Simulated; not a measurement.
`O/C(=C\F)[SiH2]F` + CH₃OH → `C[SiH2]F` + `OC(O)=CF`  (formal exchange of groups at the Si–C bond)

Calculated with an electronic-structure code (gas phase, PBE0-D4/def2-TZVP geometries, no zero-point term in ΔE). CBS: MP2 limit from def2 TZ/QZ plus the TZ coupled-cluster correction, frozen cores. This one scheme is used for every species. Each species was taken in one conformer, which may not be the lowest.

```
         level  ΔE (kJ/mol)
 HF/def2-TZVPP        -47.5
CCSD/CBS(def2)        -43.8
```

(1) What does CCSD(T)/CBS give? (Best estimate.)

Largest T1 diagnostic among the species: 0.013.

## Answers

(1) The program gave: -43.2 kJ/mol. The listed levels differ from it by -4.3, -0.6 kJ/mol.

CCSD(T)/CBS has its own doubt, a few kJ/mol and more with outer-core shells, so smaller differences from it don't rank the levels.

Wall-clock times of runs on species here: PBE0-D4/def2-TZVP vibrational analysis (3 runs), 29 to 64 s each. They ran on 2 threads of AMD EPYC 7R13 or Intel Xeon Platinum 8581C (where recorded). Some shared hosts; development build.
